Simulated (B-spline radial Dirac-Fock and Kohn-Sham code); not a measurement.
## Scattering functions of Cf

System: the Cf atom in the configuration [Rn] 5f10 6d1 7s1 (not the ground configuration).

The computed values come from a radial finite-basis atomic code: Dirac-Fock orbitals of the configuration average with a finite nucleus. f₀ is the Fourier transform of the spherical electron density, S the Waller-Hartree incoherent function, and s = sin θ/λ.

| s (Å⁻¹) | f₀ | S |
| --- | --- | --- |
| 0 | 98.000 | 0.000 |
| 0.03 | 97.367 | 0.887 |
| 0.04 | 96.909 | 1.470 |
| 0.06 | 95.724 | 2.804 |
| 0.07 | 95.031 | 3.500 |
| 0.09 | 93.506 | 4.897 |
| 0.12 | 90.981 | 6.998 |
| 0.15 | 88.268 | 9.089 |
| 0.2 | 83.505 | 12.381 |
| 0.26 | 77.728 | 15.911 |
| 0.33 | 71.396 | 19.694 |
| 0.43 | 63.618 | 24.660 |
| 0.55 | 56.143 | 29.893 |
| 0.71 | 48.403 | 36.037 |
| 0.92 | 40.747 | 43.008 |
| 1.18 | 33.724 | 50.222 |
| 1.53 | 26.556 | 57.374 |
| 1.97 | 20.007 | 63.748 |
| 2.54 | 15.211 | 70.399 |
| 3.28 | 12.193 | 77.097 |
| 4.24 | 9.185 | 82.659 |
| 5.47 | 6.381 | 86.959 |
| 7.07 | 4.808 | 90.447 |

f₀ starts at the number of electrons, 98, and has fallen to half at s ≈ 0.70 Å⁻¹. The sum of ⟨r²⟩ over the electrons is 99.53 bohr². It fixes the forward electron scattering factor, f_e(0) = (a₀/3)Σ⟨r²⟩ = 17.557 Å.
